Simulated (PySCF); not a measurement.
Compound: C5H4OS.
Bonds: O1–C2 (double), C2–C3, C3–C4 (aromatic), C4–C5 (aromatic), C5–S6 (aromatic), S6–C7 (aromatic), C3–C7 (aromatic). Hydrogens: H8 on C2; H9 on C4; H10 on C5; H11 on C7.

All values: wB97X-D/pcSseg-2 (PySCF, non-relativistic), on one gas-phase PBE0-D3(BJ)/def2-TZVP geometry that isn't relaxed in the solvent. The solvent is an IEF-PCM continuum (cavity from Bondi-type radii × 1.2). Specific hydrogen bonds and non-electrostatic terms are outside this model.

Gas phase at wB97X-D/pcSseg-2: HOMO -9.19 eV, LUMO -0.08 eV, dipole 3.26 D.

What does the continuum do to the energy, the frontier levels and the dipole at wB97X-D/pcSseg-2 in chloroform?

| solvent | ε | E(solvent) − E(gas) (kJ/mol) | polarisation term (kJ/mol) | distortion of the solute (kJ/mol) | HOMO (eV) | LUMO (eV) | dipole (D) |
| --- | --- | --- | --- | --- | --- | --- | --- |
| chloroform | 4.711 | -18.28 | -20.85 | 2.57 | -9.05 | -0.04 | 4.01 |

The first energy column is the sum of the next two and covers electrostatics alone.

Which radius a makes the point-dipole formula ΔE = −[(ε − 1)/(2ε + 1)]·μ²/a³ give the value in chloroform, with the gas-phase dipole?

μ = 1.284 au and |ΔE| = 0.00696 Eh give a = 2.32 Å; the farthest nucleus lies 2.94 Å from the centroid of the nuclei, so such a sphere wouldn't even hold the nuclei. The formula assumes a rigid point dipole at the centre of a sphere.

Shape of the structure used: `[O:1]=[CH:2][c:3]1[cH:4][cH:5][s:6][cH:7]1`: O1–C2–C3–C4 180°.

The pairwise dispersion term of wB97X-D wasn't added to the energies; at a given geometry it leaves orbitals and properties as they are.

Of two timed runs behind this (wB97X-D/pcSseg-2 NMR shielding; inputs of 11 atoms), the shorter needed 66 s of wall time and the longer 73 s, on one thread of AMD EPYC 7R43. The hosts were shared with other jobs, which can slow a run.
